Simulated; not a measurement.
Task: The table gives one normalised radial function P(r) = r R(r) of Db10+ in [Rn] 5f9 (r in bohr). Calculated with a radial shooting solver on a logarithmic mesh with Libxc functionals: scalar-relativistic Kohn-Sham, r2SCAN, spin-polarised, spherical densities, finite nucleus; open shells are filled with parallel spins first (spin-orbit coupling, left out, can overturn this in heavy ions); meta-GGA in the generalised Kohn-Sham scheme; Fermi nuclear charge, rms radius 5.96 fm (estimated from 0.836 A^(1/3) + 0.57 fm).

r          P
0.0004774   0.0000
0.0006368   0.0000
0.0008425   0.0000
0.001124    0.0000
0.001487    0.0000
0.001983    0.0000
0.002645    0.0000
0.0035      0.0000
0.004668    0.0000
0.006225    0.0001
0.008237    0.0002
0.01099     0.0005
0.01454     0.0015
0.01939     0.0039
0.02586     0.0102
0.03421     0.0247
0.04563     0.0582
0.06086     0.1266
0.08053     0.2449
0.1074      0.4238
0.1421      0.6111
0.1895      0.6986
0.2528      0.5153
0.3345      0.0088
0.4461     -0.6808
0.5903     -1.1619
0.7873     -1.2015
1.05       -0.8670
1.389      -0.4541
1.853      -0.1550
2.472      -0.0303
3.27       -0.0030

Which n and l does it have? It may be an empty orbital.

Result: n = 5, l = 3: the number of nodes gives n - l - 1 = 1, the rise at small r (about r^(l+1), flatter next to the nucleus through relativity) gives l, and the extent must fit the shell. The curve is that of 5f down; the table hardly tells the two spins apart. 5f down: eigenvalue -186.48 eV, 1 radial node at r = 0.336 bohr, <r> = 0.804 bohr, 90 % of the charge inside 1.21 bohr.

Run time: the calculation behind this took 0.29 s of wall time on one thread (processor not recorded).
